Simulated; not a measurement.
Consider the redistribution: `[OH][Al]([F])[CH2][SiH3]` + `BC(=C)Br` → `[OH][Al]([F])[Br]` + `BC(=C)C[SiH3]`.

Computed with an electronic-structure code on PBE0-D4/def2-TZVP structures; ΔE is electronic, products minus reactants. CBS: MP2 limit from def2 TZ/QZ plus the TZ coupled-cluster correction, frozen cores. Functionals use def2-TZVPP. For Br outer-core shells are correlated without core-valence functions, which leaves a few kJ/mol of doubt a bond. Scalar relativity is left out up to krypton. One conformer a species, not always the lowest.

`[OH][Al]([F])[CH2][SiH3]`:

```xyz
11

O     1.819   -1.499    1.173
Al    0.836   -1.203   -0.165
F     1.332   -1.705   -1.658
C    -0.846   -0.290    0.051
Si   -0.779    1.564   -0.179
H     2.669   -1.934    1.132
H    -1.223   -0.498    1.058
H    -1.564   -0.697   -0.670
H     0.169    2.171    0.795
H    -0.301    1.895   -1.549
H    -2.113    2.196    0.013
```

`BC(=C)Br`:

Cartesian coordinates in Å:
```
B -0.281 0.496 1.180
C 0.334 0.206 -0.197
C -0.119 -0.772 -0.986
Br 1.789 1.274 -0.806
H 0.120 1.371 1.882
H -1.191 -0.199 1.525
H -0.948 -1.379 -0.636
H 0.297 -0.997 -1.962
```

`[OH][Al]([F])[Br]`:

Z-matrix (Å, degrees):
```
Al
O 1 1.676
Br 1 2.233 2 122.9
F 1 1.635 2 118.3 3 180.0
H 2 0.956 1 123.3 3 -0.0
```

`BC(=C)C[SiH3]`:

Z-matrix (Å, degrees):
```
C
Si 1 1.884
C 1 1.500 2 110.3
H 1 1.094 2 107.6 3 -121.0
H 1 1.095 2 108.2 3 122.9
H 2 1.488 1 111.0 3 173.9
H 2 1.488 1 109.8 3 53.4
H 2 1.487 1 109.5 3 -65.7
C 3 1.344 1 121.5 2 99.0
B 3 1.542 1 121.2 2 -80.4
H 9 1.089 3 122.6 1 2.1
H 9 1.084 3 120.6 1 -178.1
H 10 1.197 3 119.2 1 177.8
H 10 1.198 3 121.3 1 -3.2
```

| level | ΔE (kcal/mol) |
| --- | --- |
| r2SCAN-D4 | -34.7 |
| PBE0-D4 | -34.9 |
| ωB97X-V | -34.9 |
| SCS-MP2/def2-TZVPP | -35.1 |
| CCSD/def2-TZVPP | -35.4 |
| MP2/def2-QZVPP | -36.0 |
| SCS-MP2/def2-QZVPP | -35.6 |
| CCSD/CBS(def2) | -36.1 |

Problem. What does CCSD(T)/CBS give? (Best estimate.)

Solution. Computed: -35.5 kcal/mol. The listed levels differ from it by 0.8, 0.6, 0.6, 0.4, 0.1, -0.5, -0.1, -0.6 kcal/mol.

Largest T1 diagnostic among the species: 0.012.

In def2-TZVPP, CCSD(T) changes the Hartree–Fock value by +4.2 kcal/mol (the triples alone add +0.7 kcal/mol) and MP2 changes it by +3.4 kcal/mol. From PBE to PBE0 (25 % exact exchange), in def2-TZVPP and without D4, ΔE moves by −2.3 kcal/mol. The D4 term adds −1.0 kcal/mol with B3LYP and −0.6 kcal/mol with PBE0; it sums over pairs of atoms, weighted by their polarisabilities, and B3LYP, whose exchange is more repulsive, gets the larger term.

B3LYP here is the variant with VWN-RPA as its local correlation; programs differ in this.

CCSD(T)/CBS has its own doubt, a few kJ/mol and more with outer-core shells, so smaller differences from it don't rank the levels.

Wall-clock times of runs on species here (5 to 14 atoms): PBE0-D4/def2-TZVPP single point (4 runs), 2.1 to 4 s each on 2 to 4 threads; r2SCAN-D4/def2-TZVPP single point (4 runs), 2.9 to 7.5 s each on 2 to 4 threads; wB97X-V/def2-TZVPP single point (4 runs), 4.8 to 11 s each on 2 to 4 threads; PBE0-D4/def2-TZVP relaxation (4 runs), 24 to 33 s each on 2 to 4 threads; CCSD(T)/def2-TZVPP single point (4 runs), 2.3 s to 2.5 min each on 2 to 4 threads, plus one NVIDIA H100 GPU for one of the runs; PBE0-D4/def2-TZVP vibrational analysis (3 runs), 58 s to 3.2 min each on 2 to 4 threads. They ran on various AMD EPYC, Arm Neoverse and Intel Xeon processors. The hosts and some GPUs were shared, and the program was a development build.
